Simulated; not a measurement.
Consider the ligand exchange at the Si–C bond: `O[SiH2]C=S` + `CNC` → `CN(C)[SiH2]O` + `C=S`.

Calculated with an electronic-structure code (gas phase, PBE0-D4/def2-TZVP geometries, no zero-point term in ΔE). CBS: MP2 limit from def2 TZ/QZ plus the TZ coupled-cluster correction, frozen cores. This one scheme is used for every species. DFT in def2-TZVPP. Each species was taken in one conformer, which may not be the lowest.

```tsv
level	ΔE (kJ/mol)
B97M-V	-52.6
ωB97X-V	-56.3
HF/def2-TZVPP	-60.4
SCS-MP2/def2-TZVPP	-61.2
```

Question: What does CCSD(T)/CBS give? (Estimate.)

Answer: Computed: -56.6 kJ/mol. The listed levels differ from it by 4.0, 0.3, -3.8, -4.6 kJ/mol.

Largest T1 diagnostic among the species: 0.016.

Leaving LDA and LC-ωPBE aside and taking each functional with its dispersion term where it has one, the values, not all of them listed here, spread over 12.9 kJ/mol, from CAM-B3LYP-D4 to PBE-D4. LDA lies −3.3 kJ/mol from PBE without D4. From BLYP to BHLYP (50 % exact exchange), in def2-TZVPP and without D4, ΔE moves by −7.7 kJ/mol.

CCSD(T)/CBS has its own doubt, a few kJ/mol and more with outer-core shells, so smaller differences from it don't rank the levels.

Wall times of runs on species here (4 to 14 atoms): PBE-D4/def2-TZVPP single point (4 runs), 0.7 to 3.7 s each; PBE0-D4/def2-TZVP vibrational analysis (4 runs), 12 s to 4 min each. They ran on 2 to 4 threads of AMD EPYC 7R13 or Arm Neoverse V1 (where recorded). Some hosts were shared, so the times are rough. The program was a development build.
